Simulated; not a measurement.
Reaction (hydrogen abstraction from a Ge–H bond): `N#[C][GeH]([Cl])[Cl]` + `[CH3]`• → `N#[C][Ge]([Cl])[Cl]`• + CH₄

Isolated molecules relaxed with PBE0-D4/def2-TZVP; ΔE leaves out vibrations. CBS: MP2 limit from def2 TZ/QZ plus the TZ coupled-cluster correction, frozen cores. This one scheme is used for every species. DFT in def2-TZVPP. B3LYP here is the variant with VWN-RPA as its local correlation; programs differ in this. HSE06 is defined as in plane-wave codes. No spin–orbit coupling; open shells (•) take unrestricted orbitals. For Ge outer-core shells are correlated without core-valence functions, which leaves a few kJ/mol of doubt a bond. Scalar relativity is left out up to krypton.

| level | ΔE (kcal/mol) | difference from CCSD(T)/CBS |
| --- | --- | --- |
| LDA (SPW92) | -33.5 | -10.3 |
| PBE-D4 | -30.4 | -7.2 |
| revPBE-D4 | -29.8 | -6.6 |
| BLYP-D4 | -30.5 | -7.3 |
| r2SCAN-D4 | -25.3 | -2.1 |
| B97M-V | -26.1 | -2.9 |
| B3LYP-D4 | -27.7 | -4.5 |
| r2SCANh-D4 | -24.6 | -1.4 |
| r2SCAN0-D4 | -23.6 | -0.4 |
| BHLYP-D4 | -23.5 | -0.3 |
| CAM-B3LYP-D4 | -25.5 | -2.3 |
| ωB97X-V | -24.6 | -1.4 |
| ωB97M-V | -26.6 | -3.4 |
| B2PLYP | -25.9 | -2.7 |
| PBE-QIDH | -24.1 | -0.9 |
| PBE | -30.5 | -7.3 |
| revPBE | -29.9 | -6.7 |
| BLYP | -30.7 | -7.5 |
| r2SCAN | -25.4 | -2.2 |
| PBE0 | -26.8 | -3.6 |
| B3LYP | -27.8 | -4.6 |
| r2SCANh | -24.6 | -1.4 |
| r2SCAN0 | -23.7 | -0.5 |
| HSE06 | -27.0 | -3.8 |
| BHLYP | -23.6 | -0.4 |
| CAM-B3LYP | -25.6 | -2.4 |
| LC-ωPBE | -23.2 | 0.0 |
| RPA@PBE/def2-TZVPP | -23.3 | -0.1 |
| HF/def2-SVP | -15.7 | 7.5 |
| CCSD/def2-SVP | -22.4 | 0.8 |
| CCSD(T)/def2-SVP | -23.4 | -0.2 |
| HF/def2-TZVPP | -15.9 | 7.3 |
| SCS-MP2/def2-TZVPP | -23.0 | 0.2 |
| CCSD/def2-TZVPP | -22.0 | 1.2 |
| CCSD(T)/def2-TZVPP | -23.2 | 0.0 |
| HF/def2-QZVPP | -16.0 | 7.2 |
| MP2/def2-QZVPP | -24.0 | -0.8 |
| HF/CBS(def2) | -16.0 | 7.2 |
| MP2/CBS(def2) | -24.0 | -0.8 |
| CCSD/CBS(def2) | -22.0 | 1.2 |
| CCSD(T)/CBS | -23.2 | 0 |

Largest T1 diagnostic among the species: 0.015.

From r2SCAN to r2SCAN0 (25 % exact exchange), in def2-TZVPP and without D4, ΔE moves by +1.7 kcal/mol. In def2-TZVPP, CCSD(T) changes the Hartree–Fock value by −7.2 kcal/mol (the triples alone add −1.2 kcal/mol) and MP2 changes it by −8.0 kcal/mol.

CCSD(T)/CBS has its own doubt, a few kJ/mol and more with outer-core shells, so smaller differences from it don't rank the levels.

Wall times of runs on species here (4 to 6 atoms): BLYP-D4/def2-TZVPP single point (4 runs), 0.25 to 2 s each on 2 to 4 threads; PBE0-D4/def2-TZVPP single point (4 runs), 0.25 to 4.1 s each on 2 to 4 threads; r2SCAN-D4/def2-TZVPP single point (4 runs), 0.6 to 5.5 s each on 2 to 4 threads; B97M-V/def2-TZVPP single point (4 runs), 1 to 7.5 s each on 2 to 4 threads; PBE0-D4/def2-TZVP relaxation (4 runs), 0.85 to 45 s each on 2 to 4 threads; MP2/def2-QZVPP single point (2 runs), 6 to 37 s each on 4 threads. They ran on AMD EPYC 7R43 or AMD EPYC 9R45 (where recorded). Some hosts were shared, and the program was a development build.
